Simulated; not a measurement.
Acetone + `[CH3][GeH2][C]#N` → `[CH3][GeH]([CH3])[C]#N` + acetaldehyde at 400 K and 1 bar (formal exchange of groups at a C–C bond).

Isolated molecules relaxed with PBE0-D4/def2-TZVP; ΔE leaves out vibrations. CBS: MP2 limit from def2 TZ/QZ plus the TZ coupled-cluster correction, frozen cores. This one scheme is used for every species. For Ge outer-core shells are correlated without core-valence functions, which leaves a few kJ/mol of doubt a bond. Scalar relativity is left out up to krypton.

```json
{"species": "`CC(C)=O`", "CCSD(T)/CBS energy (Eh)": "-192.94016", "H − E (kJ/mol)": "245.2", "S (J/(mol·K))": "326.6"}
{"species": "`[CH3][GeH2][C]#N`", "CCSD(T)/CBS energy (Eh)": "-2209.91781", "H − E (kJ/mol)": "188.6", "S (J/(mol·K))": "356.8"}
{"species": "`[CH3][GeH]([CH3])[C]#N`", "CCSD(T)/CBS energy (Eh)": "-2249.19331", "H − E (kJ/mol)": "272.6", "S (J/(mol·K))": "405.0"}
{"species": "`CC=O`", "CCSD(T)/CBS energy (Eh)": "-153.66816", "H − E (kJ/mol)": "164.7", "S (J/(mol·K))": "279.9"}
```

H − E and S are ideal-gas, rigid-rotor, harmonic terms from PBE0-D4/def2-TZVP, for one conformer and one mirror image of each species. 1 Eh = 2625.50 kJ/mol, R = 8.31446 J/(mol·K).

Question: By hand: ΔE, ΔH, ΔS and ΔG.

Answer: ΔE = (-2249.19331) + (-153.66816) − (-192.94016) − (-2209.91781) = -0.00350 Eh = -9.2 kJ/mol. Δ(H − E) = 272.6 + 164.7 − 245.2 − 188.6 = 3.5, so ΔH = -5.7 kJ/mol. ΔS = 405.0 + 279.9 − 326.6 − 356.8 = 1.5 J/(mol·K). ΔG = -5.7 − 400 × (1.5)/1000 = -6.3 kJ/mol.

Question: By hand: the equilibrium constant, and the temperature at which ΔG would vanish if ΔH and ΔS stayed fixed.

Answer: log₁₀ K = −ΔG/(RT ln 10) = 0.8. ΔH and −TΔS have one sign here, so there is no such temperature.

The number of gas molecules stays the same, so ΔS is small and ΔH decides. A doubt of 5 kJ/mol in ΔE shifts log₁₀ K by 0.7 here. Other conformers and mirror images would add mixing entropy, several J/(mol·K) or more a flexible species. Modes under 60 cm⁻¹, often nearly free rotors, make the harmonic entropy too high. These are equilibria of isolated gas molecules and say nothing of rates. Largest T1 diagnostic: 0.014 (customary marks: 0.02 for closed shells, 0.045 for open ones).

ΔS is within the doubt of such terms, so its sign, and with it that verdict, could turn.

Wall times of runs on species here (7 to 12 atoms): PBE0-D4/def2-TZVP relaxation (4 runs), 12 to 79 s each; PBE0-D4/def2-TZVP vibrational analysis (4 runs), 21 s to 4.5 min each. They ran on 2 to 4 threads of Arm Neoverse V1 (where recorded). Some hosts were shared, so the times are rough. The program was a development build.
